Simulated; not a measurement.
Kinetic energies: the exact non-interacting value of the Kohn-Sham orbitals and orbital-free approximations, as 100 (|E| - |E exact|)/|E exact|, negative where the magnitude is too small. Species: Ac74+ [Ne] 3s2 3p3; U91+ 1s1; Li [He] 2s1. Method: non-relativistic Kohn-Sham, PBE, spin-polarised, spherical densities, point nucleus; computed with a radial shooting solver on a logarithmic mesh with Libxc functionals. Every spin shell is full or empty, so the densities are truly spherical. Functionals are evaluated on that one density, not self-consistently.

| functional | Ac74+ | U91+ | Li |
|---|---|---|---|
| exact (hartree) | 16835.6 | 4231.40 | 7.41580 |
| Thomas-Fermi | -6.61 | -8.22 | -10.26 |
| von Weizsacker | -50.52 | 0.00 | -2.71 |
| TF + vW/9 | -1.11 | +2.89 | +0.55 |
| LC94 | -0.39 | +2.37 | +0.33 |
| APBEK | -0.32 | +2.21 | +0.28 |
| revAPBEK | -0.07 | +3.11 | +1.14 |
| Perdew 92 | -1.10 | +2.92 | +0.57 |
| Thakkar | -0.85 | +2.56 | +0.59 |
| LKT | +23.39 | +62.81 | +57.62 |
| PG1 | +18.60 | +55.51 | +50.11 |
| DePristo-Kress | -0.49 | +3.10 | -0.28 |

Cost: 3 timed runs behind this took 0.1 to 0.18 s of wall time each, on one thread (processor not recorded).
